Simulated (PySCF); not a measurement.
Compound: C4H8NSi (doublet state).
SMILES with atom numbers: `[NH2:1][Si@@H:2]1[CH:3][CH2:4][CH:5]=[CH:6]1` (hydrogens: H7, H8 on N1; H9 on Si2; H10 on C3; H11, H12 on C4; H13 on C5; H14 on C6)

Geometry (GFN2-xTB, Å), atoms numbered from 1 in this order:
```xyz
14
C4H8NSi angstrom
N      2.447    0.108    0.326
Si     0.988   -0.091   -0.584
C     -0.236    1.252   -0.228
C     -1.558    0.705    0.148
C     -1.470   -0.791    0.229
C     -0.313   -1.365   -0.082
H      2.383    0.276    1.318
H      3.220   -0.506    0.132
H      1.451   -0.258   -1.968
H     -0.133    2.319   -0.333
H     -2.326    0.997   -0.583
H     -1.902    1.120    1.107
H     -2.357   -1.329    0.538
H     -0.195   -2.437   -0.043
```

The hyperfine couplings belong to this conformer and change with its torsions.

Method: PySCF 2.14.0, UKS B3LYP, pcH-1 on C H N Si, non-relativistic, mean-field spin-orbit, GIAO. Geometry: GFN2-xTB, one conformer, isolated molecule. Couplings are sensitive to structure, and on GFN2-xTB geometries they can be far from those on DFT ones. Stability of the SCF solution: not tested.

The Mulliken spin populations are largest on C3 (+1.00) and C4 (-0.08). No atom but C3 exceeds +0.15. The angles at C3 add up to 359.8°, so it is planar; its axial dipolar tensor and the negative coupling of its proton fit spin in a p orbital normal to that plane.

Problem. Find Q in a(H) = Q·ρ(C) for the protons on the planar carbons that carry spin.

Solution. 
| H | C | ρ(C) | a(H) (G) | a/ρ (G) |
| --- | --- | --- | --- | --- |
| H10 | C3 | +1.000 | -19.99 | -20.0 |

One proton gives one ratio, Q = -20.0 G, and no test of linearity. In McConnell's picture π spin on carbon polarises the C–H bond and leaves opposite spin at the proton, which makes Q negative, as found here.

Problem. How do the β-proton couplings of this frozen conformer go with θ, the angle between the C–H bond and the normal to the plane of the spin centre's three neighbours, both seen down the bond from centre to carbon?

Solution. 
```tsv
β H	on	centre	θ (°)	cos²θ	a (G)
H11	C4	C3	29	0.77	+35.12
H12	C4	C3	35	0.68	+31.31
```

Couplings in gauss use g_iso = 2.0026.

Hardware: one thread of an AMD EPYC 9R45, no GPU, on a shared host. Cost: 26 s (with the writing of density and orbital grids), 0.87 GiB resident at most.
